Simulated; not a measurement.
Gas-phase electronic energies from the program, PBE0-D4/def2-TZVP geometries. CBS: MP2 limit from def2 TZ/QZ plus the TZ coupled-cluster correction, frozen cores. Functionals use def2-TZVPP. B3LYP here is the variant with VWN-RPA as its local correlation; programs differ in this. Elements past krypton have def2 core potentials. For Sn outer-core shells are correlated without core-valence functions, which leaves a few kJ/mol of doubt a bond. Each species was taken in one conformer, which may not be the lowest.

Reaction (substitution at a C–S bond): `C[S][Sn][OH]` + `N=CCCl` → `C/N=C\CCl` + `[OH][Sn][SH]`

```tsv
level	ΔE (kJ/mol)
B3LYP-D4	15.2
ωB97M-V	18.1
PBE0	15.6
MP2/def2-TZVPP	19.5
CCSD/def2-TZVPP	14.9
CCSD(T)/def2-TZVPP	17.0
HF/def2-QZVPP	7.8
CCSD/CBS(def2)	17.2
```

(1) What does CCSD(T)/CBS give? (Best estimate.)

Largest T1 diagnostic among the species: 0.017.

Results:

(1) Computed: +19.3 kJ/mol. The listed levels differ from it by -4.1, -1.2, -3.7, 0.2, -4.4, -2.3, -11.5, -2.1 kJ/mol.

In def2-TZVPP, CCSD(T) changes the Hartree–Fock value by +8.7 kJ/mol (the triples alone add +2.1 kJ/mol) and MP2 changes it by +11.3 kJ/mol. The D4 term adds +3.6 kJ/mol with B3LYP and +1.7 kJ/mol with PBE0; it sums over pairs of atoms, weighted by their polarisabilities, and B3LYP, whose exchange is more repulsive, gets the larger term.

CCSD(T)/CBS has its own doubt, a few kJ/mol and more with outer-core shells, so smaller differences from it don't rank the levels.

Wall times of runs on species here (5 to 11 atoms): PBE0-D4/def2-TZVPP single point (4 runs), 1.3 to 2.8 s each; B97M-V/def2-TZVPP single point (3 runs), 4.1 to 9.5 s each; PBE0-D4/def2-TZVP relaxation (4 runs), 11 to 99 s each; PBE0-D4/def2-TZVP vibrational analysis (3 runs), 30 to 96 s each. They ran on 2 to 4 threads of Arm Neoverse V1 or Intel Xeon Platinum 8259CL. The hosts were shared with other jobs. The program was a development build.
